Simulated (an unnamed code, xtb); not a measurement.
One start relaxed at several levels (xtb for GFN2-xTB, else the unnamed code in def2-TZVP; correlated levels with the program's default frozen cores; the unnamed code runs unrestricted): BH3N (intended: SMILES [BH]N), torsions set: H3-B1-N2-H4 = 60 deg.

```xyz
5

B      0.4535     0.5097    -0.6626
N      0.0526    -0.3551     0.3250
H     -0.2831     1.2960    -1.1254
H     -0.6978    -1.0320     0.2253
H      0.4748    -0.4185     1.2376
```
Charge 0, spin multiplicity 2.

Bonds are judged by distance (1.2 times the sum of covalent radii, 1.32 for bridging hydrogen, 1.5 where pieces are held stiffly; atoms across a flat four-ring of two O, N, S or halogen bridges, and doubly bridged s-block atoms, are not joined).

The multiplicity alone is fixed; the levels may sit in different spatial states.

```csv
level,first stationary point,lowering from it (kcal/mol),final structure,point group,B–N bonds (Å),B–H bonds (Å),N–H bonds (Å),lowest mode (cm⁻¹),"rough cost (core-s, shared machine)"
GFN2-xTB,minimum,0.0,same bonds,Cs,1.372,1.172,1.009 to 1.016,633,-
HF,minimum,0.0,same bonds,Cs,1.377,1.189,0.993 to 0.995,634,20
CAM-B3LYP,minimum,0.0,same bonds,Cs,1.372,1.191,1.007 to 1.011,629,50
MP2,minimum,0.0,same bonds,Cs,1.382,1.191,1.007 to 1.011,604,80
CCSD(T),minimum,0.0,same bonds,Cs,?,?,?,?,1000
```

### Question
Estimate the withheld CCSD(T) entries.

### Answer

- CCSD(T), B–N bonds (Å): 1.384
- CCSD(T), B–H bonds (Å): 1.195
- CCSD(T), N–H bonds (Å): 1.009 to 1.013
- CCSD(T), lowest mode (cm⁻¹): 598

GFN2-xTB: This xTB method has no spin polarisation; the multiplicity only sets the occupations.
HF: At the end point <S²> = 0.76.
CAM-B3LYP: At the end point <S²> = 0.75.
MP2, CCSD(T): At the end point <S²> of the reference = 0.76.
